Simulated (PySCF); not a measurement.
# Spin states of SiAt

Unrestricted PBE0; basis Si cc-pV(D+d)Z, At cc-pVDZ-PP with ECP60; scalar-relativistic core potentials; PySCF 2.14. Outer shells of the fragments: Si 3s2 3p2; At 5d10 6s2 6p5.

Followed along the bond (rough minima from three points):

```
2Ms+1   unpaired  ⟨S²⟩ at the start  R at minimum (Å)  Te (eV)
    2        π ↑               0.76              2.56     0.00
    4  σ ↑, π ↑↑               3.75              2.59     2.34
```

Solutions found at the starting distance of 2.540 Å, counted from the lowest of them; the search is not exhaustive and high or unbound solutions are not listed, so other states can lie among these:

| 2Ms+1 | unpaired | term | E (eV) | ⟨S²⟩ | ⟨Lz²⟩ | μ (D) |
| --- | --- | --- | --- | --- | --- | --- |
| 2 | π ↑ | ²Π | 0.00 | 0.76 | 1.01 | -0.35 |
| 4 | σ ↑, π ↑↑ | ⁴Σ⁻ | 2.35 | 3.75 | 0.00 | 0.55 |
| 2 | σ ↑ | ²Σ⁺ | 2.60 | 0.75 | 0.00 | -1.05 |
| 2 | σ ↑, π ↑↓ | mixed | 3.10 | 1.77 | 2.02 | 1.13 |
| 2 | σ ↓, π ↑↑ | mixed | 3.15 | 1.78 | 0.00 | 1.44 |
| 4 | π ↑↑↑ | ⁴Π | 3.19 | 3.76 | 1.00 | 4.17 |

A term symbol is given only where ⟨S²⟩ and ⟨Lz²⟩ are close to those of a pure state; real π, δ and φ orbitals otherwise mix terms. A positive dipole means Si(−)At(+).

Spin–orbit coupling is left out, which matters for elements this heavy, above all for dissociation energies. Counting both spins, an empty level lies below a filled one in some of these solutions, because spin and occupation are held.

Time and hardware: the PySCF run behind this (2 atoms in its input) took 7.4 s (wall time) on one thread of Arm Neoverse V1. The host was shared, so the time is rough.
